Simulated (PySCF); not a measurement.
**What settings do to a single point of [Lu(SH)4]−**

The sound run of [Lu(SH)4]− (singlet in the valence; each metal's 4f electrons, 14 of them, lie in its core potential, out of spins and levels) uses PySCF 2.14.0, RKS r2SCAN, Lu lcecp-1-SVP with ECP60, S def2-SVP, H def2-SVP; non-relativistic Hamiltonian with scalar-relativistic core potentials where named; density fitting; no spin-orbit coupling, grid (50, 194), threshold 1e-8 Eh and 55 cycles, at the relaxed geometry:

```xyz
9

Lu    0.0000    0.0000    0.0026
S     1.4189    1.5570    1.5216
H     1.8146    0.4646    2.2212
S    -1.4189   -1.5570    1.5216
H    -1.8146   -0.4646    2.2212
S     1.5578   -1.4157   -1.5181
H     0.4657   -1.8051   -2.2203
S    -1.5578    1.4157   -1.5181
H    -0.4657    1.8051   -2.2203
```

There Lu1 has a Mulliken charge of 0.51 e and the dipole about the centre of mass is 0.00 D. Each run below changes one thing and starts from free metal ions and neutral atoms unless it says otherwise; with 55 cycles, smearing, a level shift and second-order steps follow where DIIS fails, and their cycles count. Energy shifts count from the sound run. On f atoms grids over 110 angular points are at least (60, 302).

```tsv
change	outcome	cycles	energy shift (eV)	largest force component (eV/Å)	charge on Lu1 (e)	dipole about the centre of mass (D)
charge changed by +4, spin kept, limit 92 cycles	converged	14	–	0.62	0.97	0.01
start from a density of up to 30 smeared cycles (not counted)	converged	7	0.0000	0.01	0.51	0.00
all coordinates × 1.12	converged	9	2.28	3.21	0.66	0.00
threshold 1e-05	converged	8	0.0000	0.01	0.51	0.00
```

(1) How does the run with this change end: cycle limit 5?

Unsound on purpose, so not properties of the compound: charge changed by +4, spin kept, limit 92 cycles.

Forces carry noise of the integration grid, about 0.01 to 0.03 eV/Å.

No frequency check is given that shows the relaxed geometry to be a minimum. An lcecp potential fixes the number of 4f electrons, so in runs with it no electron can move into or out of that shell.

Results:

(1) outcome not converged, cycles 5.

Time and hardware: 7 timed runs behind this (inputs of 9 atoms; 1 unconverged or failed) lasted 5 s to 2.5 min of wall time each (median 12 s), on 2 threads of Arm Neoverse V1. The hosts were shared, so the times are rough.
